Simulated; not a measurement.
The numbers below are computed, except where a source is named.
Neutral bohrium is in [Rn] 5f14 6d5 7s2. Level of theory: scalar-relativistic Kohn-Sham, r2SCAN, spin-polarised, spherical densities, finite nucleus; meta-GGA in the generalised Kohn-Sham scheme; Fermi nuclear charge, rms radius of each element as measured or else 0.836 A^(1/3) + 0.57 fm (a radial shooting solver on a logarithmic mesh with Libxc functionals). Open shells are filled with parallel spins first. One electron is removed from 6d, 7s, 6p, 5f in turn, with full relaxation. Which removal costs least, and what does each cost?

Answer. 7s 8.372 eV; 6d 9.915 eV; 5f 43.568 eV; 6p 47.859 eV. The 7s electron leaves first.

Run times: 5 timed runs behind this needed 0.25 to 2.8 s of wall time each (median 0.26 s), on one thread (processor not recorded).
